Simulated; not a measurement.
Values are calculated unless marked as measured or tabulated.
Sr XIV, 25 electrons, occupied as [Ne] 3s2 3p5 3d8 (not the ground configuration). Level of theory: scalar-relativistic Kohn-Sham, r2SCAN, spin-polarised, spherical densities, finite nucleus; open shells are filled with parallel spins first (spin-orbit coupling, left out, can overturn this in heavy ions); meta-GGA in the generalised Kohn-Sham scheme; Fermi nuclear charge, rms radius 4.224 fm (a radial shooting solver on a logarithmic mesh with Libxc functionals).

Normalised radial functions P(r) = r R(r), r in bohr:

r         3p down   3d up  3d down
0.002309   0.0043  0.0000   0.0000
0.002582   0.0052  0.0000   0.0000
0.002888   0.0064  0.0000   0.0000
0.003256   0.0080  0.0000   0.0000
0.003642   0.0098  0.0001   0.0001
0.004074   0.0120  0.0001   0.0001
0.004557   0.0147  0.0001   0.0001
0.005097   0.0180  0.0002   0.0002
0.005701   0.0220  0.0002   0.0002
0.006377   0.0269  0.0003   0.0003
0.007132   0.0329  0.0004   0.0004
0.007978   0.0401  0.0006   0.0006
0.008923   0.0489  0.0008   0.0008
0.009981   0.0595  0.0011   0.0011
0.01116    0.0723  0.0015   0.0015
0.01249    0.0876  0.0021   0.0021
0.01397    0.1058  0.0028   0.0028
0.01562    0.1275  0.0039   0.0039
0.01747    0.1530  0.0053   0.0053
0.0197     0.1853  0.0073   0.0073
0.02204    0.2204  0.0099   0.0099
0.02465    0.2610  0.0134   0.0134
0.02757    0.3071  0.0180   0.0180
0.03083    0.3590  0.0242   0.0241
0.03449    0.4165  0.0323   0.0322
0.03858    0.4791  0.0429   0.0428
0.04315    0.5458  0.0567   0.0566
0.04826    0.6150  0.0746   0.0745
0.05398    0.6841  0.0976   0.0974
0.06038    0.7499  0.1267   0.1264
0.06753    0.8080  0.1632   0.1629
0.07554    0.8529  0.2086   0.2082
0.08449    0.8787  0.2640   0.2635
0.0945     0.8783  0.3309   0.3302
0.1057     0.8447  0.4102   0.4093
0.1192     0.7644  0.5095   0.5083
0.1333     0.6427  0.6153   0.6138
0.1491     0.4734  0.7325   0.7306
0.1668     0.2575  0.8587   0.8561
0.1865     0.0009  0.9899   0.9865
0.2086    -0.2861  1.1209   1.1165
0.2334    -0.5882  1.2451   1.2397
0.261     -0.8852  1.3542   1.3480
0.292     -1.1542  1.4406   1.4328
0.3266    -1.3733  1.4956   1.4869
0.3653    -1.5228  1.5117   1.5032
0.4086    -1.5896  1.4840   1.4769
0.457     -1.5699  1.4116   1.4071
0.5111    -1.4697  1.2980   1.2969
0.5717    -1.3039  1.1503   1.1528
0.6395    -1.0941  0.9788   0.9847
0.721     -0.8491  0.7831   0.7919
0.8064    -0.6274  0.6036   0.6141
0.902     -0.4324  0.4399   0.4507
1.009     -0.2760  0.3010   0.3109
1.128     -0.1620  0.1920   0.2002
1.262     -0.0866  0.1132   0.1192
1.412     -0.0417  0.0610   0.0650
1.579     -0.0179  0.0298   0.0322

3p down: eigenvalue -560.95 eV, 1 radial node at r = 0.187 bohr, <r> = 0.475 bohr, 90 % of the charge inside 0.714 bohr. 3d up: eigenvalue -439.99 eV, 0 radial nodes, <r> = 0.450 bohr, 90 % of the charge inside 0.710 bohr. 3d down: eigenvalue -431.02 eV, 0 radial nodes, <r> = 0.453 bohr, 90 % of the charge inside 0.717 bohr.

Timing: the run behind this needed 0.11 s of wall time on one thread (processor not recorded).
